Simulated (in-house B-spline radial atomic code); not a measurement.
# Binding energies in Ra V (Ra4+)

NIST's tabulated ground configuration is [Xe] 4f14 5d10 6s2 6p4; each binding energy is the energy of the ion with one electron taken from that subshell, relaxed, less that of the parent. Level of theory: Dirac-Hartree-Fock, average of configuration, Fermi nucleus of rms radius 5.7211 fm; calculated with a B-spline radial code for spherical atoms. Energies include first-order Breit, QED and recoil terms.

| subshell | X-ray name | binding energy (eV) | -ε (eV) | relaxation (eV) |
| --- | --- | --- | --- | --- |
| 1s | K | 103957 | 104685.7 | 98.9 |
| 3s | M1 | 4876.9 | 4926.8 | 32.1 |
| 3d5/2 | M5 | 3155.2 | 3192.8 | 33.2 |
| 4s | N1 | 1262.6 | 1280.3 | 13.4 |
| 4d3/2 | N4 | 688.7 | 701.7 | 12.2 |
| 4d5/2 | N5 | 655.4 | 667.5 | 11.7 |
| 4f5/2 | N6 | 334.3 | 346.2 | 12.2 |
| 4f7/2 | N7 | 326.3 | 337.8 | 12.0 |
| 5s | O1 | 304.1 | 309.0 | 4.1 |
| 5d3/2 | O4 | 118.7 | 121.4 | 2.7 |
| 5d5/2 | O5 | 113.1 | 115.5 | 2.5 |
| 6s | P1 | 76.44 | 77.16 | 0.57 |
| 6p | - | 54.98 | 55.43 | 0.40 |

Relaxation = -ε minus the binding energy without Breit, QED and recoil terms.

Emission lines follow as differences of binding energies, with λ = 12398.42 eV·Å / E:

| line | holes | energy (eV) | wavelength (Å) |
| --- | --- | --- | --- |
| M5-N7 | 3d5/2 → 4f7/2 | 2828.9 | 4.3828 |

Q: What does it cost to remove both a 4d3/2 and a 6s electron?

A: 781.17 eV, which is 16.05 eV more than the two single binding energies together.

Q: What does it cost to remove both a 3d5/2 and a 4f7/2 electron?

A: 3526.6 eV, which is 45.02 eV more than the two single binding energies together.

Q: What does it cost to remove both a 4d5/2 and a 6s electron?

A: 747.88 eV, which is 16.05 eV more than the two single binding energies together.

Cost: 35 timed runs behind this needed 1.4 to 2.1 s of wall time each (median 1.6 s), on one thread (processor not recorded).
